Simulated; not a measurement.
Species: Ac XLI. Configuration: [Kr] 4d10 4f2.75 5d0.25 (fractional occupations, a model configuration). All-electron calculation, Dirac Kohn-Sham, AM05, spin-unpolarised, spherical densities, point nucleus; open shells fill j = l - 1/2 first. Program: a radial shooting solver on a logarithmic mesh with Libxc functionals.

Normalised radial functions P(r) = r R(r) (large component), r in bohr:

r            4p1/2    4p3/2    4d5/2
0.0006419   0.0314   0.0026   0.0000
0.0009499   0.0446   0.0054   0.0000
0.001395    0.0640   0.0109   0.0001
0.002064    0.0944   0.0222   0.0003
0.003055    0.1418   0.0446   0.0008
0.004485    0.2142   0.0863   0.0023
0.006637    0.3268   0.1639   0.0067
0.009822    0.4888   0.2963   0.0193
0.01442     0.6868   0.4913   0.0520
0.02134     0.8648   0.7292   0.1344
0.03133     0.8546   0.8753   0.3112
0.04637     0.4125   0.6712   0.6382
0.06862    -0.5148  -0.1103   1.0537
0.1007     -1.2538  -1.0611   1.1982
0.1491     -0.6298  -0.9702   0.4855
0.2189      1.2252   0.6975  -1.0179
0.324       2.0671   2.0039  -1.9427
0.4794      1.0397   1.2725  -1.2577
0.7039      0.1692   0.2594  -0.2994
1.042       0.0056   0.0114  -0.0174
1.542       0.0000   0.0001  -0.0001

4p1/2: eigenvalue -2560.9 eV, 2 radial nodes at r = 0.0562, 0.172 bohr, <r> = 0.318 bohr, 90 % of the charge inside 0.457 bohr. 4p3/2: eigenvalue -2338.5 eV, 2 radial nodes at r = 0.0657, 0.191 bohr, <r> = 0.346 bohr, 90 % of the charge inside 0.496 bohr. 4d5/2: eigenvalue -2065.2 eV, 1 radial node at r = 0.171 bohr, <r> = 0.344 bohr, 90 % of the charge inside 0.503 bohr.

Run time: the calculation behind this took 0.19 s of wall time on one thread (processor not recorded).
